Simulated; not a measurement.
The numbers below are computed, except where a source is named.
Problem. The berkelium ion Bk4+, [Rn] 5f7. Level of theory: non-relativistic Kohn-Sham, exchange-only B88, spin-polarised, spherical densities, point nucleus (a radial shooting solver on a logarithmic mesh with Libxc functionals). Every spin shell is full or empty, so the densities are truly spherical. Functionals are evaluated on that one density, not self-consistently. Rank these exchange functionals by their error against the exact value of the orbitals, and give that value: LDA, PBE, PBEsol, revPBE, RPBE, PW91, PW86, OPTX, SOGGA, B86b, EV93, TASK.

Solution. Exact: -469.217 hartree. From best to worst, with 100 (|E| - |E exact|)/|E exact| (equal figures are ties): PW91 +0.02, B86b -0.03, RPBE -0.24, revPBE -0.27, PBE -0.35, PW86 -0.47, EV93 -0.57, PBEsol -1.68, SOGGA -1.68, TASK -1.69, OPTX +2.10, LDA -3.50.

Time and hardware: the run behind this took 0.45 s on one thread (processor not recorded).
